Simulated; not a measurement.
The group X on ethynyl-X is varied. All species are isolated molecules in the gas phase. One relaxed conformer stands for each flexible species; it need not be the lowest. Strings in code marks are SMILES.

Quantity: electronic energy of isomers of C3H4O relative to `C#CCO`, in kcal/mol.

Case: `C#COC`. Geometry of `C#COC` (neutral, multiplicity 1, Å):

```xyz
8

C      2.0672    -0.3194    -0.4197
C      0.8906    -0.5174    -0.5438
O     -0.3741    -0.7588    -0.6920
C     -1.2574     0.2611    -0.1752
H      3.1102    -0.1581    -0.3171
H     -2.2652    -0.0906    -0.3763
H     -1.0718     1.2053    -0.6879
H     -1.0995     0.3779     0.8973
```

### Question
What electronic energy of isomers of C3H4O relative to `C#CCO` does frozen-core CCSD(T)/cc-pVTZ // B3LYP-D3(BJ)/def2-TZVP give?

### Answer
14.3 kcal/mol.
